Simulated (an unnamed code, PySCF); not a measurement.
Breaking the N3–H4 bond in CdH3N (SMILES [NH2][CdH]) (multiplicity 1 held, fragments rigid). Energies count from the point at 1.013 Å.
Geometry at that point (charge 0, multiplicity 1):
```csv
atom,x (Å),y (Å),z (Å)
Cd,-0.1932,-0.0408,-0.2275
H,-1.2093,-0.2364,-1.5204
N,1.1617,0.2684,1.2504
H,1.4991,-0.5755,1.6986
H,0.8497,0.8903,1.9872
```

```
level                                     energy at R = 3.243 Å (kcal/mol)  cost
----------------------------------------  --------------------------------  ----
R-HF/3-21G                                                          197.04     -
U-HF/LANL2DZ                                                         82.71     -
U-HF/def2-TZVPP                                                      82.68     -
R-PBE/def2-TZVPP                                                    142.03    ×1
U-PBE/def2-TZVPP                                                    111.39     -
R-r2SCAN/def2-TZVPP                                                 151.31    ×2
U-r2SCAN/def2-TZVPP                                                 109.13     -
R-B3LYP/LANL2DZ                                                     154.07     -
U-B3LYP/LANL2DZ                                                     111.11     -
R-wB97X-V/def2-TZVPP                                                176.61    ×2
U-wB97X-V/def2-TZVPP                                                112.71     -
U-MP2/def2-TZVPP                                                    116.11     -
U-SCS-MP2/def2-TZVPP                                                115.64     -
R-CCSD/def2-TZVPP                                                   129.63     -
U-CCSD/def2-TZVPP                                                   111.51     -
U-CCSD(T)/def2-TZVPP                                                112.87     -
CASSCF(2,2)/def2-TZVPP                                               96.66     -
SC-NEVPT2 on CASSCF(2,2)/def2-TZVPP                                 113.37     -
FIC-NEVPT4(SD) on CASSCF(2,2)/def2-TZVPP                            112.05     -
FIC-MRCISD+Q on CASSCF(2,2)/def2-TZVPP                              111.64     -
```

The rows run from 82.68 (U-HF/def2-TZVPP) to 197.04 kcal/mol (R-HF/3-21G). In def2-TZVPP the value moves U-HF 82.68, U-MP2 116.11, U-CCSD 111.51, U-CCSD(T) 112.87, a shift of 30.19 from U-HF to U-CCSD(T). R-CCSD ends too high (129.63, against 111.51 for U-CCSD and 111.64 for FIC-MRCISD+Q): this is a failure of coupled cluster on a closed-shell reference at so long a bond, not the bond's true energy. The 3 U-functionals in def2-TZVPP without D3 or D4 span 3.58, from U-r2SCAN to U-wB97X-V.

Restricted levels (R-, RO-) in cc, def2 and unpolarised 6-31G sets keep to the state of the molecule at rest. U- levels take the lowest unrestricted solution at each point, which mixes spins at long bonds. Active spaces are followed from a long bond inwards. Curves can end on different states.

Cores are frozen in the correlated methods. Rows in 3-21G, LANL2DZ carry no dispersion term and start afresh at each structure; the Pople sets are all-electron and without relativity. LANL2DZ brings its own core potentials from Na on.

Doubts at one or more of the structures used: a restricted determinant that unrestricted orbitals would lower (R-HF/3-21G, R-PBE/def2-TZVPP, R-r2SCAN/def2-TZVPP, R-wB97X-V/def2-TZVPP, R-CCSD/def2-TZVPP); a spin-contaminated determinant (U-HF/LANL2DZ, U-HF/def2-TZVPP, U-PBE/def2-TZVPP, U-r2SCAN/def2-TZVPP, U-B3LYP/LANL2DZ, U-wB97X-V/def2-TZVPP, U-MP2/def2-TZVPP, U-SCS-MP2/def2-TZVPP, U-CCSD/def2-TZVPP, U-CCSD(T)/def2-TZVPP); other coupled-cluster roots lie near (R-CCSD/def2-TZVPP); T1 above 0.05 (R-CCSD/def2-TZVPP).

Run with the unnamed code (Gaussian orbitals); PySCF for 3-21G rows, LANL2DZ rows.  In def2 rows elements past Kr take small-core potentials, without spin–orbit coupling.

Costs are rough ratios of core time to R-PBE/def2-TZVPP (about 8 s over the structures, on one shared machine); a dash marks a level with no comparable run of its own.

The unnamed code is an electronic-structure program.
